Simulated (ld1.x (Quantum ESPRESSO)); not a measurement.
**Pseudopotential generation for chromium: PAW, PBE, scalar-relativistic.**

The input file (ld1.x (Quantum ESPRESSO) 7.5):

```
&input
   title='Cr', zed=24., rel=1, dft='PBE', iswitch=3,
   config='[Ar] 3d5 4s0 4p1 4f-2',
   nld=4, rlderiv=1.75, eminld=-8.0, emaxld=5.0, deld=0.04
 /
 &inputp
   pseudotype=3, lpaw=.true., tm=.true., lloc=-1, rcloc=1.20,
   nlcc=.true., rcore=0.60,
   which_augfun='BESSEL', rmatch_augfun=0.90,
   file_pseudopw='Cr.UPF', file_wfcaegen='ae.wfc', file_wfcncgen='nc.wfc', file_beta='beta', file_chi='chi', file_wfcusgen='us.wfc'
 /
8
3S  1  0   2.00   0.00  1.25  1.60  0.0
4S  2  0   0.00   0.00  1.25  1.60  0.0
3P  2  1   6.00   0.00  1.35  1.60  0.0
4P  3  1   1.00   0.00  1.35  1.60  0.0
3D  3  2   5.00   0.00  1.00  1.15  0.0
3D  3  2   0.00   0.10  1.00  1.15  0.0
4F  4  3  -2.00   0.05  1.25  1.60  0.0
4F  4  3  -2.00   1.15  1.25  1.60  0.0
 &test
   configts(1)='3s2 3p6 3d5 4s0 4p1'
 /
```

Command:

```bash
ld1.x < Cr.in > Cr.out
```

The program printed (shortened: banner, matrices, multipoles, cross overlaps and the repeated all-electron block are left out):

```
Program LD1 v.7.5
     --------------------------- All-electron run ----------------------------

     Cr
     scalar relativistic calculation

     atomic number is 24.00
     dft =PBE   lsd =0 sic =0 latt =0  beta=0.20 tr2=1.0E-14
     Exchange-correlation= PBE
                           (   1   4   3   4   0   0   0)
     mesh =1183 r(mesh) =  99.18097 a.u. xmin = -7.00 dx = 0.01250
     1 Ry =  13.60569312 eV, c = 137.03599908

     n l     nl                  e(Ry)          e(Ha)          e(eV)
     1 0     1S 1( 2.00)      -432.3462      -216.1731     -5882.3696
     2 0     2S 1( 2.00)       -49.1281       -24.5640      -668.4213
     2 1     2P 1( 6.00)       -41.3050       -20.6525      -561.9833
     3 0     3S 1( 2.00)        -5.5408        -2.7704       -75.3868
     3 1     3P 1( 6.00)        -3.4438        -1.7219       -46.8555
     3 2     3D 1( 5.00)        -0.3139        -0.1569        -4.2708
     4 0     4S 1( 0.00)        -0.3637        -0.1819        -4.9487
     4 1     4P 1( 1.00)        -0.1269        -0.0635        -1.7268

     final scf error:  3.8E-15 reached in  31 iterations

     Etot =   -2100.829013 Ry,   -1050.414507 Ha,  -28583.234856 eV

     Ekin =    2122.096101 Ry,    1061.048050 Ha,   28872.588323 eV
     Encl =   -5011.176221 Ry,   -2505.588111 Ha,  -68180.525848 eV
     Eh   =     885.406081 Ry,     442.703040 Ha,   12046.563425 eV
     Exc  =     -97.154974 Ry,     -48.577487 Ha,   -1321.860756 eV

     normalization and overlap integrals

     s(1S/1S) =  1.000000  <r> =   0.0636  <r2> =    0.0054  r(max) =   0.0417
     s(2S/2S) =  1.000000  <r> =   0.2931  <r2> =    0.1015  r(max) =   0.2428
     s(2P/2P) =  1.000000  <r> =   0.2598  <r2> =    0.0831  r(max) =   0.1988
     s(3S/3S) =  1.000000  <r> =   0.9025  <r2> =    0.9413  r(max) =   0.7764
     s(3P/3P) =  1.000000  <r> =   0.9668  <r2> =    1.1050  r(max) =   0.7961
     s(3D/3D) =  1.000000  <r> =   1.4690  <r2> =    3.0518  r(max) =   0.8369
     s(4S/4S) =  1.000000  <r> =   3.3457  <r2> =   13.0371  r(max) =   2.6763
     s(4P/4P) =  1.000000  <r> =   4.8932  <r2> =   28.4813  r(max) =   3.7979

     ------------------------ End of All-electron run ------------------------

     --------------------- Generating PAW atomic setup --------------------

      Generating local potential from pseudized AE potential:
      Matching radius rcloc =   1.2000

      Local pseudo, rcloc= 1.188 Estimated cut-off energy=    17.54 Ry

      Computing core charge for nlcc:

       r > 0.60 : true rho core
       r < 0.60 : rho core = a sin(br)/r    a=   6.66  b=   4.59

      Integrated core pseudo-charge :   1.06
      Wfc-us  3S rcutus= 1.603  Estimated cut-off energy=    21.38 Ry
      Wfc-us  4S rcutus= 1.603  Estimated cut-off energy=    44.05 Ry
      Wfc-us  3P rcutus= 1.603  Estimated cut-off energy=    32.77 Ry
      Wfc-us  4P rcutus= 1.603  Estimated cut-off energy=    61.27 Ry
      Wfc-us  3D rcutus= 1.158  Estimated cut-off energy=    84.11 Ry
      Wfc-us  3D rcutus= 1.158  Estimated cut-off energy=    85.51 Ry
      Wfc-us  4F rcutus= 1.603  Estimated cut-off energy=    54.06 Ry
      Wfc-us  4F rcutus= 1.603  Estimated cut-off energy=    54.87 Ry

     Required augmentation: BESSEL   radius:    0.900000
     Suggested rho cutoff for augmentation: 189.98 Ry

     Estimated PAW energy = -247.300707 Ryd

     ------------------- End of pseudopotential generation -------------------

     Computing logarithmic derivative in   1.76071
     Computing logarithmic derivative in   1.76071
     Computing the partial wave expansion
     R is outside the sphere for l=    0 j= 0.00
     R is outside the sphere for l=    0 j= 0.00
     R is outside the sphere for l=    1 j= 0.00
     R is outside the sphere for l=    1 j= 0.00
     R is outside the sphere for l=    2 j= 0.00
     R is outside the sphere for l=    2 j= 0.00
     R is outside the sphere for l=    3 j= 0.00
     R is outside the sphere for l=    3 j= 0.00

     ---------------------- Testing the pseudopotential ----------------------

     Cr
     scalar relativistic calculation

     atomic number is 24.00   valence charge is 14.00
     dft = SLA  PW   PBX  PBC   lsd =0 sic =0 latt =0  beta=0.20 tr2=1.0E-14
     mesh =1183 r(mesh) =  99.18097 xmin = -7.00 dx = 0.01250

     n l     nl             e AE (Ry)        e PS (Ry)    De AE-PS (Ry)
     1 0     3S   1( 2.00)       -5.54083       -5.54084        0.00000
     2 1     3P   1( 6.00)       -3.44382       -3.44381       -0.00000
     3 2     3D   1( 5.00)       -0.31390       -0.31390        0.00000
     2 0     4S   1( 0.00)       -0.36372       -0.36373        0.00001
     3 1     4P   1( 1.00)       -0.12692       -0.12692        0.00000

     eps = 9.9E-15  iter =  9

     Etot =   -2100.829013 Ry,   -1050.414507 Ha,  -28583.234856 eV
     Etotps =  -247.300638 Ry,    -123.650319 Ha,   -3364.696587 eV

     Ekin =     199.158530 Ry,      99.579265 Ha,    2709.689845 eV
     Encl =    -495.126013 Ry,    -247.563006 Ha,   -6736.532588 eV
     Ehrt =     145.821849 Ry,      72.910924 Ha,    1984.007327 eV
     Ecxc =     -97.155004 Ry,     -48.577502 Ha,   -1321.861170 eV
     (Ecc =      -1.841173 Ry,      -0.920586 Ha,     -25.050433 eV)

     ---------------------- End of pseudopotential test ----------------------
```

The ghost test of this file was not conclusive. Its overlap operator is not positive definite in a basis up to 400 Ry (lowest eigenvalue p -1.69, f -1.40), so the file is unfit for use: the generalised eigenproblem breaks down once the basis is large enough, and its test numbers describe a broken file.

Generation and configuration tests took about 1.2 s on one core of a shared server CPU.
